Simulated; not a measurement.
Stretching the C4–H6 bond in C2H7B (SMILES BCC) (multiplicity 1 held, fragments rigid). Energies count from the point at 1.097 Å.
Geometry at that point (charge 0, multiplicity 1):
```xyz
10

B     -0.74512     1.00969     0.73932
H     -1.05554     1.26985     1.86306
H     -1.14246     1.71787    -0.13812
C      0.20448    -0.18372     0.45382
C      0.38209    -0.63740    -0.99729
H     -0.03169    -1.02979     1.11034
H      1.16987     0.17618     0.85720
H      0.67431     0.19820    -1.63621
H     -0.55096    -1.03918    -1.39764
H      1.14267    -1.41485    -1.09440
```

R- and RO- levels are restricted; in cc, def2 and unpolarised 6-31G sets they are followed outwards from rest. Unrestricted levels (U-) break spin symmetry where that is lower. Active spaces are followed from a long bond inwards. Curves can end on different states.

Frozen-core correlation.

The values were computed with an electronic-structure code (Gaussian orbitals). Each number belongs to the level named beside it.

```tsv
level	energy at R = 3.509 Å (kcal/mol)
R-HF/cc-pVDZ	177.76
U-HF/cc-pVDZ	83.93
U-MP2/cc-pVDZ	104.79
R-SCS-MP2/cc-pVDZ	135.28
R-CCSD/cc-pVDZ	118.39
U-CCSD(T)/cc-pVDZ	104.59
CASSCF(2,2)/cc-pVDZ	___
FIC-MRCISD on CASSCF(2,2)/cc-pVDZ	103.31
FIC-MRCISD+Q on CASSCF(2,2)/cc-pVDZ	104.21
```

At this distance R-CCSD ends too high (118.39 kcal/mol, against 104.21 from FIC-MRCISD+Q), as do R-HF and R-SCS-MP2: this is a failure of these methods on a closed-shell reference as the bond breaks, not the bond's true energy.

Problem. Complete the blanks.

Solution. 
- CASSCF(2,2)/cc-pVDZ, energy at R = 3.509 Å (kcal/mol): 95.35

Doubts at one or more of the structures used: a restricted determinant that unrestricted orbitals would lower (R-HF/cc-pVDZ, R-SCS-MP2/cc-pVDZ, R-CCSD/cc-pVDZ); a spin-contaminated determinant (U-HF/cc-pVDZ, U-MP2/cc-pVDZ, U-CCSD(T)/cc-pVDZ); other coupled-cluster roots lie near (R-CCSD/cc-pVDZ); T1 above 0.05 (R-CCSD/cc-pVDZ).

The program is a quantum-chemistry and plane-wave code.
